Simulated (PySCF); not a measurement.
Symmetry of computed structures. The calculation used PBE0/pcSseg-1 in PySCF (dipole) on a GFN2-xTB geometry, gas phase. The symmetry is that of the one conformer found, every atom within 0.08 Å of its image; none is proved a minimum here.

(1) What symmetry has `[CH3:1][O:2][c:3]1[cH:4][cH:5][cH:6][c:7]([C:8](=[O:9])[F:10])[cH:11]1` with C1–O2–C3–C4 180°, C6–C7–C8–O9 180°, H–C1–O2–C3 61° (nearest H)?

(2) `[CH3:1][O:2][C@@H:3]1[O:4][SiH2:5][O:6][CH2:7][C@@H:8]1[Cl:9]` with C1–O2–C3–O4 -69°, O2–C3–O4–Si5 -66°, C3–O4–Si5–O6 -30°, O4–Si5–O6–C7 22°, Si5–O6–C7–C8 -38°: symmetry, top, dipole?

(3) Point group, rotor type and polarity of `[CH3:1][NH:2][SiH2:3][O:4][SiH2:5][N:6]([SiH3:7])[SiH3:8]` with C1–N2–Si3–O4 -177°, N2–Si3–O4–Si5 -150°, Si3–O4–Si5–N6 -177°, O4–Si5–N6–Si7 179°?

(4) What symmetry has `[CH2:1]=[N:2][CH:3]1[CH2:4][CH2:5][CH2:6][CH2:7][CH2:8]1` with C1–N2–C3–C4 119°, N2–C3–C4–C5 63°, C3–C4–C5–C6 57°, C4–C5–C6–C7 -58°, C5–C6–C7–C8 59°?

(5) Point group, rotor type and polarity of `[CH3:1][CH:2]([CH3:3])[C:4]([CH3:5])([CH3:6])[C:7]#[N:8]` with C1–C2–C4–C5 -58°?

Results:

(1) Cs; asymmetric top; symmetry number 1; 2 operations, which sort the 18 atoms into 17 sets; dipole 3.40 D, in the ab plane, which is the mirror.

(2) C1; asymmetric top; symmetry number 1; this conformer is chiral (no improper operation); dipole 1.54 D.

(3) C1; near-prolate asymmetric top; symmetry number 1; this conformer is chiral (no improper operation); dipole 1.18 D.

(4) Cs; asymmetric top; symmetry number 1; 2 operations, which sort the 21 atoms into 15 sets; dipole 1.22 D, in the ac plane, which is the mirror; heavy atoms equivalent by symmetry: C4/C8, C5/C7.

(5) Cs; asymmetric top; symmetry number 1; 2 operations, which sort the 21 atoms into 13 sets; dipole 3.97 D, in the ab plane, which is the mirror; A, B, C = 2209, 1781, 1682 MHz; heavy atoms equivalent by symmetry: C1/C3, C5/C6.

Timing: 5 timed runs behind this (PBE0/pcSseg-1 NMR shielding; inputs of 18 to 22 atoms) needed 27 to 81 s of wall time each (median 46 s), on one thread of various Arm Neoverse and Intel Xeon processors (where recorded). Some hosts were shared with other jobs.
